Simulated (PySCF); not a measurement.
Field gradients from PBE0/pcSseg-1 densities (PySCF, non-relativistic) at GFN2-xTB geometries, isolated species, one conformer each; χzz is the principal value of largest magnitude, with Q(14N) = 0.02044 b, Q(35Cl) = −0.0817 b, Q(17O) = −0.0256 b. Where η is near 1, a small change in the tensor can flip the sign of χzz. GFN2-xTB bond lengths can be off by several hundredths of an ångström, more for odd bonds, and the gradients follow them. The basis is small and wasn't made for field gradients, so the couplings can be 20 % off.

Task: These 14N couplings (χzz in MHz, η) are listed in rising order: (-5.414, 0.01); (-4.982, 0.31); (-4.608, 0.14); (-4.421, 0.35); (-4.225, 0.50); (-3.957, 0.56). Assign them to: the silicon-bound nitrogen of `C=C[C@H](C)N[SiH2]C(C)=O`; the nitrile nitrogen of `C=C[C@@]([SiH3])(C#N)[C@@H]([SiH3])Cl`; the C=N nitrogen of `C[C@H](O)/C(=N\[SiH3])C1CC1`; the nitrogen bridging silicon atoms of `CCN([SiH3])[SiH2]F`; N7 (cyano nitrogen) in `[CH3:1][NH:2][Si@H:3]([SiH3:4])[SiH2:5][C:6]#[N:7]`; the silicon-bound nitrogen of `C[SiH2]C[Si@H](N)F`.

Result: -5.414 MHz, η 0.01: N7 (cyano nitrogen) in `[CH3:1][NH:2][Si@H:3]([SiH3:4])[SiH2:5][C:6]#[N:7]`; -4.982 MHz, η 0.31: the silicon-bound nitrogen of `C=C[C@H](C)N[SiH2]C(C)=O`; -4.608 MHz, η 0.14: the nitrile nitrogen of `C=C[C@@]([SiH3])(C#N)[C@@H]([SiH3])Cl`; -4.421 MHz, η 0.35: the silicon-bound nitrogen of `C[SiH2]C[Si@H](N)F`; -4.225 MHz, η 0.50: the C=N nitrogen of `C[C@H](O)/C(=N\[SiH3])C1CC1`; -3.957 MHz, η 0.56: the nitrogen bridging silicon atoms of `CCN([SiH3])[SiH2]F`.

Task: These 35Cl couplings (χzz in MHz, η) are listed in rising order: (-75.85, 0.04); (-71.91, 0.09); (-42.12, 0.03); (-40.16, 0.03); (-37.74, 0.10). Assign them to: the chlorine on a fluorinated carbon of `CCC[SiH2][C@@H](F)Cl`; the silicon-bound chlorine of `CC(C)C[Si@@H](F)Cl`; the silicon-bound chlorine of `[SiH3]CC#C[C@@H]1[SiH2][C@@H]1[SiH2]Cl`; the silicon-bound chlorine of `C#C[Si@](Cl)([SiH2]N)C(=C)C`; the alkyl chlorine of `N#C[C@@H]1[C@H](Cl)C[C@@H]1[SiH2][SiH3]`.

Result: -75.85 MHz, η 0.04: the alkyl chlorine of `N#C[C@@H]1[C@H](Cl)C[C@@H]1[SiH2][SiH3]`; -71.91 MHz, η 0.09: the chlorine on a fluorinated carbon of `CCC[SiH2][C@@H](F)Cl`; -42.12 MHz, η 0.03: the silicon-bound chlorine of `C#C[Si@](Cl)([SiH2]N)C(=C)C`; -40.16 MHz, η 0.03: the silicon-bound chlorine of `[SiH3]CC#C[C@@H]1[SiH2][C@@H]1[SiH2]Cl`; -37.74 MHz, η 0.10: the silicon-bound chlorine of `CC(C)C[Si@@H](F)Cl`.

Task: Rank these 17O sites by the size of the quadrupole coupling, smallest first.
A. The alcohol oxygen of `C[C@H](O)/C(=N\[SiH3])C1CC1`
B. The amide oxygen of `CNC(=O)[C@@H](C)/C=C/[SiH3]`
C. The carbonyl oxygen of `C=C[C@H](C)N[SiH2]C(C)=O`
D. The silyl ether oxygen of `[H]/N=C/[C@@H]1CO[Si](C)(C)C1`

Result: B (9.341 MHz), D (10.27 MHz), A (11.07 MHz), C (12.22 MHz).

All sites together:

| nucleus | site | Vzz (au) | η | χzz (MHz) |
| --- | --- | --- | --- | --- |
| 14N | the silicon-bound nitrogen of C=C[C@H](C)N[SiH2]C(C)=O | -1.037 | 0.31 | -4.982 |
| 14N | the nitrile nitrogen of C=C[C@@]([SiH3])(C#N)[C@@H]([SiH3])Cl | -0.959 | 0.14 | -4.608 |
| 14N | the C=N nitrogen of C[C@H](O)/C(=N\[SiH3])C1CC1 | -0.880 | 0.50 | -4.225 |
| 14N | the nitrogen bridging silicon atoms of CCN([SiH3])[SiH2]F | -0.824 | 0.56 | -3.957 |
| 14N | N7 (cyano nitrogen) in [CH3:1][NH:2][Si@H:3]([SiH3:4])[SiH2:5][C:6]#[N:7] | -1.127 | 0.01 | -5.414 |
| 14N | the silicon-bound nitrogen of C[SiH2]C[Si@H](N)F | -0.920 | 0.35 | -4.421 |
| 35Cl | the chlorine on a fluorinated carbon of CCC[SiH2][C@@H](F)Cl | 3.746 | 0.09 | -71.91 |
| 35Cl | the silicon-bound chlorine of CC(C)C[Si@@H](F)Cl | 1.966 | 0.10 | -37.74 |
| 35Cl | the silicon-bound chlorine of [SiH3]CC#C[C@@H]1[SiH2][C@@H]1[SiH2]Cl | 2.092 | 0.03 | -40.16 |
| 35Cl | the silicon-bound chlorine of C#C[Si@](Cl)([SiH2]N)C(=C)C | 2.194 | 0.03 | -42.12 |
| 35Cl | the alkyl chlorine of N#C[C@@H]1[C@H](Cl)C[C@@H]1[SiH2][SiH3] | 3.951 | 0.04 | -75.85 |
| 17O | the carbonyl oxygen of C=C[C@H](C)N[SiH2]C(C)=O | -2.031 | 0.56 | 12.22 |
| 17O | the silyl ether oxygen of [H]/N=C/[C@@H]1CO[Si](C)(C)C1 | 1.707 | 0.40 | -10.27 |
| 17O | the amide oxygen of CNC(=O)[C@@H](C)/C=C/[SiH3] | -1.553 | 0.02 | 9.341 |
| 17O | the alcohol oxygen of C[C@H](O)/C(=N\[SiH3])C1CC1 | -1.841 | 0.97 | 11.07 |

Time and hardware: 13 timed runs behind this (PBE0/pcSseg-1 NMR shielding; inputs of 16 to 22 atoms) took 29 s to 1.9 min of wall time each (median 69 s), on one thread of various Arm Neoverse processors. The hosts were shared with other jobs.
